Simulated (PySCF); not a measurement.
**Exercise with solution: dipole moment from atomic charges**

Ga(Cl)2(OH)(NH3) (Cl2GaH4NO), SMILES N.[Cl][Ga]([OH])[Cl] (of its parts, which are bonded in the computed structure), neutral, multiplicity 1. Atoms are numbered in the order given.

```xyz
9

Ga    -0.1770    -0.1665     0.0000
Cl     0.0497     0.9761     1.8480
Cl     0.0497     0.9761    -1.8480
O     -1.2767    -1.5963     0.0000
H     -2.2192    -1.3906     0.0000
N      1.5396    -1.3239     0.0000
H      1.2387    -2.3025     0.0000
H      2.1061    -1.1478    -0.8328
H      2.1061    -1.1478     0.8328
```
Charge 0, spin multiplicity 1.

Coordinates come from a B3LYP-D3(BJ)/def2-SVP optimisation. The structure was generated by enumeration; whether it is a known compound was not checked. One conformer was computed; it need not be the lowest.

Charges (e) from PBE0/def2-TZVP run with PySCF:

| atom | IAO | Mulliken |
|---|---|---|
| Ga1 | 0.882 | 0.634 |
| Cl2 | -0.375 | -0.343 |
| Cl3 | -0.375 | -0.343 |
| O4 | -0.799 | -0.604 |
| H5 | 0.360 | 0.320 |
| N6 | -0.623 | -0.563 |
| H7 | 0.313 | 0.306 |
| H8 | 0.308 | 0.296 |
| H9 | 0.308 | 0.296 |

The dipole moment of the full density is 4.92 D.

Question: What dipole moment does each set of point charges give, and which comes closer to that of the density?

Answer: 
μ = Σ q r, and 1 e Å = 4.8032 D.
IAO: Σ q r = (0.754, -0.707, 0.000) e Å, |μ| = 4.96 D.
Mulliken: Σ q r = (0.674, -0.895, 0.000) e Å, |μ| = 5.38 D.
IAO comes closer in size. Point charges leave out the atoms' own dipoles (lone pairs, polarised bonds); fits to the potential absorb them, partitions of the density don't.
